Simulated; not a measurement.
Species: Es20+. Configuration: [Xe] 4f14 5d10 6s1. Calculated with a radial shooting solver on a logarithmic mesh with Libxc functionals: scalar-relativistic Kohn-Sham, BLYP, spin-polarised, spherical densities, finite nucleus; open shells are filled with parallel spins first (spin-orbit coupling, left out, can overturn this in heavy ions); Fermi nuclear charge, rms radius 5.85 fm (estimated from 0.836 A^(1/3) + 0.57 fm).

Radial electron density D(r) = 4 pi r^2 rho(r):

```
   r/bohr * D(r) (the largest magnitude, 199, reaches the edge; | marks zero)
 0.001773 |                *
 0.002346 |                      *
 0.003079 |                           *
 0.004074 |                                 *
  0.00539 |                                      *
 0.007075 |                                        *
 0.009362 |                                      *
  0.01239 |                                   *
  0.01626 |                                  *
  0.02151 |                                       *
  0.02846 |                                                *
  0.03736 |                                                      *
  0.04943 |                                                 *
  0.06541 |                                           *
  0.08585 |                                                *
   0.1136 |                                                    *
   0.1503 |                                       *
   0.1973 |                                 *
    0.261 |                                       *
   0.3454 |                            *
   0.4533 |              *
   0.5998 |            *
   0.7936 |       *
    1.042 | *
    1.378 *
    1.824 *
    2.394 *
```

D(r) has 4 maxima, at r = 0.00736, 0.0380, 0.107, 0.261 bohr, and minima at 0.0154, 0.0670, 0.187 bohr, inside which lie 1.82, 10.73, 30.10 electrons.

The run behind this took 0.38 s of wall time on one thread (processor not recorded).
